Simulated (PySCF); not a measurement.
An unknown is described by computed data only.

Formula: C3H12GeSi.

* Rotational structure: rotational constants A, B, C: 2.616, 1.881, 1.409 GHz [PBE0-D3(BJ)/def2-SVP]
* Triplet: lowest triplet excitation (Tamm–Dancoff): 6.40 eV [TDA CAM-B3LYP/def2-SVPD]
* UV, first state: lowest singlet excitation: 7.08 eV (175 nm, f = 0.018) [TDDFT CAM-B3LYP/def2-SVPD]
* XPS: Si2p3/2 106.2, C1s 290.0, C1s 290.0, C1s 290.6, Si1s 1845.9 eV [ΔSCF SCAN, pcX-2 on the ionised atom, pcseg-1 elsewhere, spin-free X2C, 2p3/2 from a spin–orbit splitting computed afterwards within the 2p shell]
* Valence photoelectron: vertical ionisation energy: 9.56 eV [ΔSCF CAM-B3LYP/def2-SVPD]
* NMR, other nuclei: isotropic shieldings of nuclei other than C and H, by class: 486 (1 Si), 1621 (1 Ge) ppm [GIAO HF/pcSseg-1]
* 1H NMR: chemical shifts (computed TMS as zero) by class: 3.65 (1 H), 3.36 (3 H), 1.03 (3 H), 0.55 (1 H), 0.44 (1 H), 0.17 (3 H) ppm [GIAO HF/pcSseg-1]
* 13C NMR: chemical shifts (computed TMS as zero) by class: 10.8 (1 C), 3.1 (1 C), -8.9 (1 C) ppm [GIAO HF/pcSseg-1]

The electronic properties come from PySCF, for the isolated species, density fitting. Levels stand in brackets. One conformer (not necessarily the lowest) at the PBE0-D3(BJ)/def2-SVP geometry, without solvent, vibrations or thermal averaging. Relativistic effects, spin–orbit coupling among them, are left out (core-ionisation runs apart) although an element past zinc is present. NMR values are class means; diastereotopic atoms form classes of their own.

Q: Propose a structure and show how it fits.

A: Numbering: `[CH3:1][CH2:2][Ge@H:3]([CH3:4])[SiH3:5]`. 3 carbons fall into 3 classes; from least to most shielded: methyl carbon [C1] (10.8 ppm), sp3 carbon bound to germanium [C2] (3.1 ppm), sp3 carbon bound to germanium [C4] (-8.9 ppm). Hydrogen classes from least to most shielded: 1 H on a germanium bonded to 2 C, Si and H, Ge3 (3.65 ppm), 3 H on an SiH3 silicon, Si5 (3.36 ppm), 3 H on a methyl carbon, C1 (1.03 ppm, a mean of values up to 0.6 ppm apart in this geometry), 1 H on an sp3 carbon bound to germanium, C2 (0.55 ppm), 1 H on an sp3 carbon bound to germanium, C2 (0.44 ppm), 3 H on an sp3 carbon bound to germanium, C4 (0.17 ppm). The other shieldings belong to: 486 ppm, SiH3 silicon [Si5]; 1621 ppm, germanium bonded to 2 C, Si and H [Ge3]. The core levels belong to: Si2p3/2 106.2 eV, SiH3 silicon [Si5]; C1s 290.0 eV, sp3 carbon bound to germanium [C2]; C1s 290.0 eV, sp3 carbon bound to germanium [C4]; C1s 290.6 eV, methyl carbon [C1]; Si1s 1845.9 eV, SiH3 silicon [Si5]. No core level of Ge was computed. The first electron is taken from the HOMO, whose largest Löwdin shares are 0.30 on the SiH3 silicon, 0.27 on the germanium bonded to 2 C, Si and H, 0.14 on an sp3 carbon bound to germanium and 0.06 on an sp3 carbon bound to germanium. The optimised geometry has point group C1 and is an asymmetric top. Structure: `C[CH2][Ge@H]([CH3])[SiH3]`. Computed isomers that give other values at the same levels: `CC[CH2][GeH2][SiH3]` (13C chemical shifts (computed TMS as zero) by class: 20.7 (1 C), 20.0 (1 C), 9.2 (1 C) ppm); `CCC[SiH2][GeH3]` (core binding energies: Si2p3/2 106.2, C1s 290.1, C1s 290.6, C1s 290.7, Si1s 1846.0 eV); `C[CH2][GeH2][CH2][SiH3]` (13C chemical shifts (computed TMS as zero) by class: 10.1 (1 C), 0.9 (1 C), -18.6 (1 C) ppm). The assignments are read from this structure; whether some other isomer fits the data as well wasn't checked. The mirror image fits equally. NMR values of atoms bound to Ge lack the spin–orbit term that these neighbours bring.

Conformer computed: `[CH3:1][CH2:2][Ge@H:3]([CH3:4])[SiH3:5]`: C1–C2–Ge3–C4 63°.

Run times: 7 timed runs behind this (inputs of 17 atoms) took 9.2 s to 1.9 min of wall time each (median 37 s), on one thread (processor not recorded). For example: HF/pcSseg-1 NMR shielding (3 runs), 9.2 to 14 s each; PBE0-D3(BJ)/def2-SVP geometry optimisation, 37 s; TDDFT CAM-B3LYP/def2-SVPD, 1.9 min. Each time covers all that its run computed.
